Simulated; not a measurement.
Fractional charge and spin in the 6p shell of einsteinium: the spin-up occupation runs from 2 to 3 and the spin-down occupation from 2 to 3; the fullest corner is Es2+, [Hg] 5f(up 5.5, down 5.5) 6p(up 3, down 3). All-electron calculation, scalar-relativistic Kohn-Sham, PBE, spin-polarised, spherical densities, finite nucleus; Fermi nuclear charge, rms radius of each element as measured or else 0.836 A^(1/3) + 0.57 fm. Program: a radial shooting solver on a logarithmic mesh with Libxc functionals. Energy (eV) minus the two flat planes that join the four corners (they meet along the diagonal where the two added fractions sum to one electron); zero is where a piecewise linear energy would lie.

down \ up,2,2.25,2.5,2.75,3
2,0.000,-1.195,-1.588,-1.187,0.000
2.25,-1.195,-1.538,-1.090,0.142,-1.132
2.5,-1.588,-1.090,0.190,-1.040,-1.504
2.75,-1.187,0.142,-1.040,-1.458,-1.123
3,0.000,-1.132,-1.504,-1.123,0.000

Corners above the fullest one (they belong to Es3+ and the next ion): (up 3, down 2) 44.957 eV, (up 2, down 3) 44.957 eV, (up 2, down 2) 103.05 eV. With half an added electron in each spin the energy lies 0.190 eV from the planes, and with half an added electron in spin up alone -1.588 eV. The planes are only a guide here: the flat-plane condition holds for ground states with one frontier orbital, while this shell lies below other occupied shells, so the corners above the fullest one are inner-hole states and not the ground states of those ions.

Run times: 15 timed runs behind this needed 0.44 to 0.46 s of wall time each (median 0.44 s), on one thread (processor not recorded).
